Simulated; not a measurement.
`C[N](C)[In]([OH])[F]` + `[OH][Sn]([OH])([OH])[Cl]` → `C[N](C)[In]([OH])[Cl]` + `[OH][Sn]([OH])([OH])[F]`  (redistribution)

Calculated with an electronic-structure code (gas phase, PBE0-D4/def2-TZVP geometries, no zero-point term in ΔE). CCSD(T)/CBS adds triple-zeta CCSD(T) − MP2 to the extrapolated MP2 energy (def2 sets, frozen cores). def2 core potentials past Kr. For In, Sn outer-core shells are correlated without core-valence functions, which leaves a few kJ/mol of doubt a bond. One conformer a species, not always the lowest.

| species | CCSD(T)/CBS(def2) energy (Eh) |
| --- | --- |
| `C[N](C)[In]([OH])[F]` | -499.84165 |
| `[OH][Sn]([OH])([OH])[Cl]` | -901.24498 |
| `C[N](C)[In]([OH])[Cl]` | -859.85153 |
| `[OH][Sn]([OH])([OH])[F]` | -541.24548 |

(1) Work out ΔE.

Largest T1 diagnostic among the species: 0.016.

## Answers

(1) ΔE = (-859.85153) + (-541.24548) − (-499.84165) − (-901.24498) = -0.01038 Eh = -27.3 kJ/mol.

From PBE to PBE0 (25 % exact exchange), in def2-TZVPP and without D4, ΔE moves by −3.6 kJ/mol. In def2-TZVPP, CCSD(T) changes the Hartree–Fock value by +4.8 kJ/mol (the triples alone add +0.8 kJ/mol) and MP2 changes it by +5.3 kJ/mol.

Wall-clock times of runs on species here: PBE0-D4/def2-TZVP vibrational analysis (2 runs), 2.2 to 2.8 min each. They ran on 4 threads of Arm Neoverse N1 or Arm Neoverse V2. Shared hosts; development build.
